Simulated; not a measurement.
Reactions of CH6SiZn, SMILES `[SiH3][CH2][ZnH]`.

Gas-phase electronic energies from the program, PBE0-D4/def2-TZVP geometries. CBS: MP2 limit from def2 TZ/QZ plus the TZ coupled-cluster correction, frozen cores. This one scheme is used for every species. For Ge outer-core shells are correlated without core-valence functions, which leaves a few kJ/mol of doubt a bond. Scalar relativity is left out up to krypton. One conformer a species, not always the lowest.

(1) Order these by ΔE at CCSD(T)/CBS, lowest first. (Estimate.)
A. `[SiH3][CH2][ZnH]` + `FC1(Cl)O[SiH2]1` → `FC1([SiH3])O[SiH2]1` + `Cl[CH2][ZnH]`
B. `[SiH3][CH2][ZnH]` + H₂S → `S[CH2][ZnH]` + SiH₄
C. `[SiH3][CH2][ZnH]` + `[SiH3][SiH2][GeH3]` → `[SiH3][SiH2][GeH2][SiH3]` + `[CH3][ZnH]`
D. `[SiH3][CH2][ZnH]` + `ClCCl` → `[SiH3]C(Cl)Cl` + `[CH3][ZnH]`

Largest T1 diagnostic: 0.015, for `FC1([SiH3])O[SiH2]1`.

Answers

(1) C (-0.15 eV), D (+0.20 eV), A (+0.42 eV), B (+0.71 eV).

Wall-clock times of runs on species here: PBE0-D4/def2-TZVP vibrational analysis (11 runs), 2.9 s to 5 min each. They ran on 2 to 4 threads of various Arm Neoverse and Intel Xeon processors (where recorded). Some shared hosts; development build.
